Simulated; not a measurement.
`CC(N)[SiH2]F` and `CC(N)CO` differ in one atom or group.

PBE0-D4/def2-TZVP geometries, multiplicity 1. Each molecule was computed in one conformer, which needn't be the lowest.

```json
{"property": "size of the dipole moment (PBE/def2-TZVPP) / D", "`CC(N)[SiH2]F`": "1.04"}
{"property": "ideal-gas entropy at 298 K and 1 bar (rigid rotor, harmonic PBE0-D4/def2-TZVP) / J/(mol·K)", "`CC(N)[SiH2]F`": "346"}
{"property": "HOMO energy (ωB97M-V/def2-TZVPP) / eV", "`CC(N)[SiH2]F`": "-9.01"}
{"property": "LUMO energy (ωB97M-V/def2-TZVPP) / eV", "`CC(N)[SiH2]F`": "1.93"}
{"property": "zero-point energy (PBE0-D4/def2-TZVP) / kJ/mol", "`CC(N)[SiH2]F`": "269.8"}
{"property": "HOMO–LUMO gap (B3LYP/def2-TZVPP) / eV", "`CC(N)[SiH2]F`": "6.51"}
```

Q: What does the change do to each property? (Estimate.)

A: Computed: 
```csv
property,`CC(N)CO`,shift
size of the dipole moment (PBE/def2-TZVPP) / D,2.87,1.83
"ideal-gas entropy at 298 K and 1 bar (rigid rotor, harmonic PBE0-D4/def2-TZVP) / J/(mol·K)",319,-27
HOMO energy (ωB97M-V/def2-TZVPP) / eV,-9.70,-0.69
LUMO energy (ωB97M-V/def2-TZVPP) / eV,2.19,0.26
zero-point energy (PBE0-D4/def2-TZVP) / kJ/mol,333.3,63.5
HOMO–LUMO gap (B3LYP/def2-TZVPP) / eV,7.48,0.97
```

With PBE0 the HOMO falls by 0.57 eV and the LUMO rises by 0.53 eV, so the gap widens by about 1.10 eV. PBE moves the HOMO by -0.37 eV and ωB97M-V by -0.69 eV. The zero-point energy changes by 63.5 kJ/mol with +3 modes. Dipoles are sizes alone; their direction can turn.

Positive LUMOs are unbound, so they and the gaps depend on the basis.

B3LYP here is the variant with VWN-RPA as its local correlation; programs differ in this.

Wall times of runs on species here (13 to 14 atoms): PBE0-D4/def2-TZVPP single point (2 runs), 2.3 to 3.4 s each; B97M-V/def2-TZVPP single point (2 runs), 6 to 12 s each; wB97M-V/def2-TZVPP single point (2 runs), 8 to 14 s each; PBE0-D4/def2-TZVP relaxation (2 runs), 24 to 33 s each; PBE0-D4/def2-TZVP vibrational analysis (2 runs), 2.2 to 3.3 min each. They ran on 4 threads of Arm Neoverse V2 or Intel Xeon Platinum 8488C. The hosts were shared with other jobs. The program was a development build.
